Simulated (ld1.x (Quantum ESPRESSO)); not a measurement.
## Hf: PAW pseudisation with LDA (PZ), scalar-relativistic reference atom.

- Element: Hf (Z = 72)
- Generator: ld1.x (Quantum ESPRESSO) 7.5
- Type: PAW
- Functional: LDA (PZ)
- Relativity: scalar-relativistic
- Frozen core: [Kr] 4d10 4f14
- Valence charge: 12
- Reference configuration: 5s2 5p6 5d3 6s1 6p0
- Partial waves: 5s (bound): rcut 1.95, rcutus 2.15 bohr; 6s (bound): rcut 1.95, rcutus 2.15 bohr; 5p (bound): rcut 2.20, rcutus 2.60 bohr; 6p (bound, empty): rcut 2.20, rcutus 2.60 bohr; 5d (bound): rcut 2.05, rcutus 2.75 bohr; 5d channel at 1.7 Ry: rcut 2.05, rcutus 2.75 bohr
- Local potential: all-electron potential smoothed inside 2.75 bohr (lloc = -1)
- Core correction: Bessel-smoothed model core inside 1.45 bohr
- Augmentation charge: PSQ, inside the norm-conserving radii

All-electron outer shells of the reference configuration (LDA (PZ), scalar-relativistic, ld1.x):

```csv
shell,level (eV),outermost node (bohr),outermost maximum (bohr)
4d,-205.09,0.23,0.47
5s,-65.77,0.55,1.01
5p,-34.41,0.60,1.16
4f,-15.65,–,0.45
6s,-4.91,1.37,2.93
5d,-2.16,0.67,1.75
6p,-1.36,1.67,4.20
```

(1) Estimate the cutoffs (Ry, on a coarse ladder) from which the occupation-weighted sum of valence levels, in a spherical-Bessel basis at the reference potential, stays within 10 and 1 mRy of its value at 400 Ry.

(2) What does a ghost test show?

(3) Is the overlap operator S = 1 + Σ q|β⟩⟨β| positive definite (Bessel basis up to 400 Ry)?

(4) Which valence shell sets the plane-wave cutoff?

Results:

(1) 18 Ry and 25 Ry.

(2) No extra level below or beside the all-electron valence levels (s, p, d, f tested).

(3) Yes: its lowest eigenvalue is 0.09 (p channel).

(4) 6s: its level needs 21 Ry to come within 1 mRy, against 15 Ry for 5s.

Test run stopped at test 1 of 9 (negative rho).

The calculation behind this took 2.5 s of wall time on one thread (processor not recorded).
